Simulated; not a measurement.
All-electron atom: U8+ in [Hg] 6p4.

Method: scalar-relativistic Kohn-Sham, PBE, spin-polarised, spherical densities, finite nucleus; open shells are filled with parallel spins first (spin-orbit coupling, left out, can overturn this in heavy ions); Fermi nuclear charge, rms radius 5.8571 fm; computed with a radial shooting solver on a logarithmic mesh with Libxc functionals.

Energy parts (eV):
total: -760489.82
kinetic: 893178.12
electron-nucleus: -1914794.26
Hartree: 273852.44
exchange-correlation: -12726.12

Orbitals (lengths in bohr, moments of r in powers of bohr):
| orbital | occ. | eigenvalue (eV) | <r^4> | <r> |
|---|---|---|---|---|
| 1s up | 1 | -116029.3 | 1.961e-07 | 0.01366 |
| 1s down | 1 | -116029.1 | 1.961e-07 | 0.01366 |
| 2s up | 1 | -21787.29 | 0.00002685 | 0.05733 |
| 2s down | 1 | -21787.23 | 0.00002685 | 0.05733 |
| 2p up | 3 | -18133.71 | 0.00002441 | 0.05340 |
| 2p down | 3 | -18133.62 | 0.00002441 | 0.05340 |
| 3s up | 1 | -5584.495 | 0.0009469 | 0.1479 |
| 3s down | 1 | -5584.423 | 0.0009468 | 0.1479 |
| 3p up | 3 | -4569.522 | 0.001128 | 0.1521 |
| 3p down | 3 | -4569.442 | 0.001128 | 0.1521 |
| 3d up | 5 | -3685.435 | 0.0008711 | 0.1383 |
| 3d down | 5 | -3685.358 | 0.0008711 | 0.1383 |
| 4s up | 1 | -1504.906 | 0.01913 | 0.3203 |
| 4s down | 1 | -1504.790 | 0.01913 | 0.3202 |
| 4p up | 3 | -1173.002 | 0.02654 | 0.3448 |
| 4p down | 3 | -1172.879 | 0.02653 | 0.3448 |
| 4d up | 5 | -837.8960 | 0.03337 | 0.3578 |
| 4d down | 5 | -837.7617 | 0.03336 | 0.3578 |
| 4f up | 7 | -482.8791 | 0.03843 | 0.3542 |
| 4f down | 7 | -482.7392 | 0.03840 | 0.3541 |
| 5s up | 1 | -418.1175 | 0.3405 | 0.6650 |
| 5s down | 1 | -417.8196 | 0.3401 | 0.6650 |
| 5p up | 3 | -314.7528 | 0.5514 | 0.7459 |
| 5p down | 3 | -314.4573 | 0.5488 | 0.7455 |
| 5d up | 5 | -204.9131 | 1.062 | 0.8657 |
| 5d down | 5 | -204.4553 | 1.045 | 0.8631 |
| 6s up | 1 | -144.4939 | 5.830 | 1.365 |
| 6s down | 1 | -142.5384 | 5.787 | 1.361 |
| 6p up | 3 | -114.4493 | 10.23 | 1.570 |
| 6p down | 1 | -112.2564 | 10.35 | 1.571 |

The highest occupied level is 6p down at -112.26 eV. Summed over all electrons, <r^2> = 33.26 bohr^2, which gives a Langevin (diamagnetic) susceptibility term of -26.3 x 10^-6 cm^3/mol. For comparison, the ionisation energy in NIST's Atomic Spectra Database is 116 eV (theoretical). In exact Kohn-Sham theory the highest level is minus the ionisation energy; the functional's error, spin-orbit coupling or QED terms that a run lacks, the filling of open shells and the uncertainty of a tabulated value can all part the two. The spin density at the nucleus is -28.76 e/bohr^3 (1s -4.18, 2s 1.37, 3s 1.51, 4s 0.84, 5s 2.39, 6s -30.70). The density falls to 0.001 e/bohr^3 at r = 2.97 bohr. Spin moment in Bohr magnetons: 2.

Timing: the calculation behind this took 0.31 s (wall time) on one thread (processor not recorded).
